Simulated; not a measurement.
Values are calculated unless marked as measured or tabulated.
Valence configurations of Ds (all share [Rn]). Level of theory: scalar-relativistic Kohn-Sham, r2SCAN, spin-polarised, spherical densities, finite nucleus; open shells are filled with parallel spins first (spin-orbit coupling, left out, can overturn this in heavy ions); meta-GGA in the generalised Kohn-Sham scheme; Fermi nuclear charge, rms radius 6.05 fm (estimated from 0.836 A^(1/3) + 0.57 fm) (a radial shooting solver on a logarithmic mesh with Libxc functionals). Order these by energy: 5f14 6d9 7s1; 5f14 6d9.5 7s0.5; 5f14 6d9 7p1; 5f14 6d8 7s2; 5f12 6d9 7s2 7p1; 5f13 6d9.5 7s1.5; 5f14 6d8 7s1 7p1; 5f13 6d10 7s1; 5f14 6d10; 5f13 6d9 7s2.

Answer. From the lowest, in eV above it: 5f14 6d8 7s2 0.000; 5f14 6d9 7s1 2.039; 5f14 6d9.5 7s0.5 3.756; 5f14 6d10 5.165; 5f14 6d8 7s1 7p1 6.861; 5f14 6d9 7p1 10.138; 5f13 6d9 7s2 54.209; 5f13 6d9.5 7s1.5 54.862; 5f13 6d10 7s1 55.490; 5f12 6d9 7s2 7p1 121.40. A standard periodic table (an extrapolation for this element) lists [Rn] 5f14 6d9 7s1 as the ground configuration; this level of theory puts 5f14 6d8 7s2 lower, by 2.039 eV. The energies are those of spherical high-spin densities, not of single terms.

Cost: 10 timed runs behind this took 0.34 to 0.37 s of wall time each (median 0.35 s), on one thread (processor not recorded).
